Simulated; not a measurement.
Values are calculated unless marked as measured or tabulated.
Cf2+, 96 electrons, occupied as [Hg] 5f10 6p4 6f2 (not the ground configuration). Code: a radial shooting solver on a logarithmic mesh with Libxc functionals. Model: Dirac Kohn-Sham, PBE, spin-unpolarised, spherical densities, finite nucleus; open shells are shared between the two j in proportion to 2j + 1; Fermi nuclear charge, rms radius 5.84 fm (estimated from 0.836 A^(1/3) + 0.57 fm).

Radial electron density D(r) = 4 pi r^2 rho(r):

```
   r/bohr * D(r) (the largest magnitude, 192, reaches the edge; | marks zero)
 0.002247 |                      *
 0.002658 |                          *
 0.003119 |                             *
  0.00369 |                                 *
  0.00433 |                                     *
 0.005123 |                                        *
 0.006011 |                                           *
 0.007111 |                                            *
 0.008345 |                                            *
 0.009872 |                                           *
  0.01168 |                                         *
   0.0137 |                                       *
  0.01621 |                                      *
  0.01902 |                                       *
   0.0225 |                                          *
  0.02641 |                                               *
  0.03124 |                                                   *
  0.03666 |                                                      *
  0.04337 |                                                     *
   0.0513 |                                                 *
   0.0602 |                                             *
  0.07121 |                                            *
  0.08357 |                                                *
  0.09886 |                                                    *
    0.116 |                                                     *
   0.1372 |                                              *
    0.161 |                                      *
   0.1905 |                                  *
   0.2254 |                                     *
   0.2645 |                                       *
   0.3128 |                                   *
   0.3671 |                         *
   0.4343 |                 *
   0.5096 |             *
   0.6029 |             *
   0.7075 |            *
   0.8369 |         *
     0.99 |      *
    1.162 |    *
    1.374 |   *
    1.613 | *
    1.908 |*
    2.239 |*
    2.648 *
    3.108 *
    3.676 *
    4.349 *
    5.103 *
    6.037 *
    7.085 *
    8.381 *
    9.835 *
    11.63 *
    13.65 *
```

D(r) has 5 maxima, at r = 0.00777, 0.0385, 0.108, 0.262, 4.42 bohr, and minima at 0.0165, 0.0673, 0.189, 3.50 bohr, inside which lie 2.11, 10.79, 30.21, 94.35 electrons.

Run time: the calculation behind this took 0.29 s on one thread of Arm Neoverse N1. The host was shared, so the time is rough.
